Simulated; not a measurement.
Results of a calculation; reference values are marked as such.
Coulomb parameter of the 5f shell of neutral uranium in the model configuration [Rn] 5f2.5 6d1.5 7s2, as a second difference U = [E(n + 0.25) + E(n - 0.25) - 2 E(n)] / (0.25)^2 with all orbitals relaxed. "Bare": the charge of the atom changes with n. "Screened": the 6d shell takes up the change at fixed total charge, which measures U(5f,5f) + U(6d,6d) - 2 U(5f,6d). Code: a radial shooting solver on a logarithmic mesh with Libxc functionals. Model: Dirac Kohn-Sham, BLYP, spin-unpolarised, spherical densities, finite nucleus; open shells are shared between the two j in proportion to 2j + 1; Fermi nuclear charge, rms radius 5.8571 fm.

case,configuration,E - E(n) (eV)
start,[Rn] 5f2.5 6d1.5 7s2,0.000
bare +0.25,[Rn] 5f2.75 6d1.5 7s2,-0.824
bare -0.25,[Rn] 5f2.25 6d1.5 7s2,1.416
screened +0.25,[Rn] 5f2.75 6d1.25 7s2,-0.403
screened -0.25,[Rn] 5f2.25 6d1.75 7s2,0.541

U(bare) = 9.477 eV, U(screened by 6d) = 2.222 eV, against the Slater integral F0(5f,5f) = 16.970 eV with frozen orbitals. The step up makes a negative ion, whose loosely bound charge lowers the bare value.

Timing: 5 timed runs behind this needed 0.26 to 0.28 s of wall time each (median 0.27 s), on one thread (processor not recorded).
